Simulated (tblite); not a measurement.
Parent: `[CH3:1][O:2][C@:3]1([F:4])[CH2:5][O:6][CH:7]=[C:8]1[F:9]` with C1–O2–C3–F4 -63°, C5H6F2O2.

Structures optimised with GFN2-xTB, isolated species. One conformer each, not checked by frequencies here.

```
coordinate of the parent    value
                   C1–O2  1.426 Å
                   O2–C3  1.370 Å
                   C3–F4  1.403 Å
                   C3–C5  1.541 Å
                   C5–O6  1.423 Å
                   O6–C7  1.350 Å
                   C7=C8  1.330 Å
                   C8–F9  1.341 Å
                   C3–C8  1.513 Å
                C1–O2–C3   115.8°
                O2–C3–F4   108.5°
                O2–C3–C5   110.1°
                O2–C3–C8   118.2°
                F4–C3–C5   109.6°
                F4–C3–C8   109.9°
                C5–C3–C8   100.1°
                C3–C5–O6   107.9°
                C5–O6–C7   108.3°
                O6–C7–C8   114.0°
                C7–C8–F9   126.6°
                C3–C8–C7   109.7°
                C3–C8–F9   123.7°
```

**Question.** How does the shared frame change in `[CH3:1][O:2][C@@:3]1([F:4])[CH2:5][O:6][CH:7]=[C:8]1[CH2:9][F:10]` with C1–O2–C3–F4 -57°, C7–C8–C9–F10 5°, C6H8F2O2? Atoms pair as C1 = C1, O2 = O2, C3 = C3, F4 = F4, C5 = C5, O6 = O6, C7 = C7, C8 = C8 (parent first).

**Answer.** 
```json
{"parent": "C1–O2", "relative": "C1–O2", "value in the relative": "1.420 Å", "change": "-0.006"}
{"parent": "O2–C3", "relative": "O2–C3", "value in the relative": "1.373 Å", "change": "+0.003"}
{"parent": "C3–F4", "relative": "C3–F4", "value in the relative": "1.408 Å", "change": "+0.005"}
{"parent": "C3–C5", "relative": "C3–C5", "value in the relative": "1.547 Å", "change": "+0.006"}
{"parent": "C5–O6", "relative": "C5–O6", "value in the relative": "1.420 Å", "change": "-0.003"}
{"parent": "O6–C7", "relative": "O6–C7", "value in the relative": "1.352 Å", "change": "+0.002"}
{"parent": "C7=C8", "relative": "C7=C8", "value in the relative": "1.331 Å", "change": "+0.001"}
{"parent": "C3–C8", "relative": "C3–C8", "value in the relative": "1.507 Å", "change": "-0.006"}
{"parent": "C1–O2–C3", "relative": "C1–O2–C3", "value in the relative": "116.2°", "change": "+0.4"}
{"parent": "O2–C3–F4", "relative": "O2–C3–F4", "value in the relative": "108.0°", "change": "-0.5"}
{"parent": "O2–C3–C5", "relative": "O2–C3–C5", "value in the relative": "117.1°", "change": "+7.0"}
{"parent": "O2–C3–C8", "relative": "O2–C3–C8", "value in the relative": "111.3°", "change": "-6.9"}
{"parent": "F4–C3–C5", "relative": "F4–C3–C5", "value in the relative": "108.5°", "change": "-1.1"}
{"parent": "F4–C3–C8", "relative": "F4–C3–C8", "value in the relative": "110.2°", "change": "+0.3"}
{"parent": "C5–C3–C8", "relative": "C5–C3–C8", "value in the relative": "101.6°", "change": "+1.5"}
{"parent": "C3–C5–O6", "relative": "C3–C5–O6", "value in the relative": "106.9°", "change": "-1.0"}
{"parent": "C5–O6–C7", "relative": "C5–O6–C7", "value in the relative": "108.1°", "change": "-0.2"}
{"parent": "O6–C7–C8", "relative": "O6–C7–C8", "value in the relative": "115.3°", "change": "+1.3"}
{"parent": "C3–C8–C7", "relative": "C3–C8–C7", "value in the relative": "108.1°", "change": "-1.6"}
```

Of the parent's bonds, C1–O2, C3–F4, C3–C5 and C3–C8 change most and about equally (-0.006 to +0.006 Å). Bonds of the relative outside the shared frame: C8–C9 1.488, C9–F10 1.370 Å. Point group C1 → C1.

These are computed values.

Of two timed runs behind this (GFN2-xTB geometry optimisation; inputs of 15 to 18 atoms), the shorter took 0.55 s of wall time and the longer 0.76 s, on one thread of Arm Neoverse N1 or Arm Neoverse V2. The hosts were shared with other jobs.
